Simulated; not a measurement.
`CC(C)[O][Ga]([Br])[O][SiH3]` → `[OH][Ga]([Br])[O][SiH3]` + propene  (alkene loss)

Computed with an electronic-structure code on PBE0-D4/def2-TZVP structures; ΔE is electronic, products minus reactants. CCSD(T)/CBS adds triple-zeta CCSD(T) − MP2 to the extrapolated MP2 energy (def2 sets, frozen cores). Functionals use def2-TZVPP. B3LYP here is the variant with VWN-RPA as its local correlation; programs differ in this. HSE06 is defined as in plane-wave codes. For Br, Ga outer-core shells are correlated without core-valence functions, which leaves a few kJ/mol of doubt a bond. Scalar relativity is left out up to krypton. One conformer a species, not always the lowest.

`CC(C)[O][Ga]([Br])[O][SiH3]`:

Z-matrix (Å, degrees):
```
C
C 1 1.514
H 1 1.092 2 110.7
H 1 1.093 2 110.1 3 -120.1
H 1 1.091 2 110.6 3 120.3
C 2 1.515 1 112.4 3 60.1
O 2 1.425 1 107.2 3 -178.9
H 2 1.099 1 108.8 3 -60.2
H 6 1.093 2 110.1 1 61.5
H 6 1.093 2 110.9 1 -58.7
H 6 1.094 2 110.9 1 -178.4
Ga 7 1.758 2 122.9 1 155.5
Br 12 2.275 7 122.0 2 -6.5
O 12 1.758 7 118.0 2 175.0
Si 14 1.638 12 137.0 7 177.8
H 15 1.488 14 111.0 12 -54.0
H 15 1.488 14 110.8 12 66.6
H 15 1.484 14 108.0 12 -173.8
```

`[OH][Ga]([Br])[O][SiH3]`:

```xyz
9

O     1.511   -0.730   -2.443
Ga    0.893    0.260   -1.118
Br    1.496    2.427   -0.946
O    -0.197   -0.482    0.056
Si   -1.027   -0.052    1.402
H     1.183   -1.633   -2.408
H    -1.094   -1.228    2.307
H    -0.357    1.073    2.110
H    -2.408    0.365    1.040
```

`C=CC`:

Z-matrix (Å, degrees):
```
C
C 1 1.490
H 1 1.095 2 111.0
H 1 1.095 2 111.0 3 118.3
H 1 1.092 2 111.5 3 -120.8
C 2 1.325 1 125.1 3 120.8
H 2 1.088 1 116.2 3 -59.2
H 6 1.084 2 121.6 1 -180.0
H 6 1.086 2 121.4 1 0.0
```

**Question.** Is it downhill or uphill in electronic energy at CCSD(T)/CBS, and by how much? (An estimate is asked.)

**Answer.** The program gave: Uphill: ΔE = +16.7 kcal/mol.

**Question.** What do these levels give: B3LYP-D4, r2SCANh-D4, r2SCAN0-D4, HSE06-D4, PBE, BLYP, HF/def2-SVP, CCSD/def2-SVP, CCSD(T)/def2-SVP, MP2/def2-TZVPP, CCSD(T)/def2-TZVPP, SCS-MP2/def2-QZVPP? (An estimate is asked.)

**Answer.** The calculation gave: B3LYP-D4 16.0, r2SCANh-D4 19.1, r2SCAN0-D4 19.8, HSE06-D4 19.7, PBE 14.7, BLYP 7.5, HF/def2-SVP 15.4, CCSD/def2-SVP 20.2, CCSD(T)/def2-SVP 20.7, MP2/def2-TZVPP 18.2, CCSD(T)/def2-TZVPP 17.0, SCS-MP2/def2-QZVPP 16.0 kcal/mol.

Largest T1 diagnostic among the species: 0.012.

Leaving LDA and LC-ωPBE aside and taking each functional with its dispersion term where it has one, the values, not all of them listed here, spread over 6.0 kcal/mol, from B2PLYP to ωB97X-V. LDA lies +11.4 kcal/mol from PBE without D4. From r2SCAN to r2SCAN0 (25 % exact exchange), in def2-TZVPP and without D4, ΔE moves by +1.0 kcal/mol.

Wall-clock times of runs on species here (9 to 18 atoms): CCSD(T)/def2-SVP single point (3 runs), 0.85 to 7 s each on 2 to 4 threads, plus one NVIDIA H100 GPU for 2 of the runs; LC-wPBE/def2-TZVPP single point (2 runs), 5.5 s each on 2 to 4 threads, plus one NVIDIA H100 GPU for one of the runs; wB97X-V/def2-TZVPP single point (3 runs), 2.8 to 16 s each on 2 to 4 threads, plus one NVIDIA H100 GPU for one of the runs; PBE0-D4/def2-TZVP vibrational analysis (2 runs), 38 to 56 s each on 2 threads, plus one NVIDIA H100 GPU for one of the runs. The processor was AMD EPYC 7R13 (where recorded). Some hosts and some GPUs were shared, and the program was a development build.
